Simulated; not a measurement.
Molecule: BH$_{2}$, charge -1, multiplicity 1. 
Coordinates optimised at B3LYP-D3(BJ)/def2-TZVP:
```
B
H 1 1.2491
H 1 1.2491 2 101.33
```
Charge -1, spin multiplicity 1.

Basis-set convergence of Hartree-Fock and CCSD correlation energies (hartree) with the program. Correlated levels leave the core frozen; radicals and triplets are spin-unrestricted; no spin-orbit term is included. No relativistic terms.

| basis | functions | E(HF) | E(corr, CCSD) |
|---|---|---|---|
| def2-SVPD | 36 | -25.68469 | -0.12793 |
| def2-TZVPPD | 71 | -25.71828 | -0.14388 |
| def2-QZVPPD | 129 | -25.72099 | -0.14853 |

Extrapolate the correlation energy of the two largest sets (X = 3 and 4) as X^-3.

E(corr) = (64·(-0.14853) - 27·(-0.14388))/37 = -0.1519 Eh, an estimate of the basis-set limit. The largest set recovers 97.8 % of it.
